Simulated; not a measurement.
Ionisation ladder of terbium, from Tb53+ to Tb60+. Each ion is in the ground configuration listed by NIST, and IE = E(next ion) - E(this ion). All-electron calculation, scalar-relativistic Kohn-Sham, BLYP, spin-polarised, spherical densities, point nucleus; open shells are filled with parallel spins first (spin-orbit coupling, left out, can overturn this in heavy ions). Program: a radial shooting solver on a logarithmic mesh with Libxc functionals.

| species | configuration | IE, Delta-SCF (eV) | -e(HOMO) (eV) | HOMO | <r> HOMO (bohr) | IE, NIST (eV) | kind | error (eV) |
|---|---|---|---|---|---|---|---|---|
| Tb53+ | [Ne] 3s2 | 5118.8 | 5074.4 | 3s | 0.216 | 5103 | theory | +15.8 |
| Tb54+ | [Ne] 3s1 | 5232.6 | 5186.8 | 3s up | 0.215 | 5217 | theory | +15.6 |
| Tb55+ | [Ne] | 11919.5 | 11782.5 | 2p | 0.0792 | 11673 | theory | +246.5 |
| Tb56+ | [He] 2s2 2p5 | 12201.7 | 12065.5 | 2p down | 0.0787 | 11957 | theory | +244.7 |
| Tb57+ | [He] 2s2 2p4 | 12479.2 | 12345.9 | 2p down | 0.0782 | 12272 | theory | +207.2 |
| Tb58+ | [He] 2s2 2p3 | 12855.8 | 12712.9 | 2p up | 0.0775 | 12563 | theory | +292.8 |
| Tb59+ | [He] 2s2 2p2 | 13147.7 | 13005.8 | 2p up | 0.0770 | 13658 | theory | -510.3 |
| Tb60+ | [He] 2s2 2p1 | 13434.4 | 13295.7 | 2p up | 0.0765 | 14003 | theory | -568.6 |

Reference values: NIST Atomic Spectra Database (exp. = measured, semi-emp. = semi-empirical, theory = theoretical value adopted there). The ionisation energy per charge of the ion left behind rises most, in proportion, at Tb55+ ([Ne]), from 95.138 to 212.85 eV. Open shells are spherical and high-spin; term and fine-structure splittings are not resolved. Spin-orbit splitting is averaged out at the scalar-relativistic level. Nuclear size, the Breit interaction and QED, all absent here, shift the 1s and 2s values of heavy ions.

Time and hardware: 9 timed runs behind this took 0.06 to 2.8 s of wall time each (median 0.08 s), on one thread (processor not recorded).
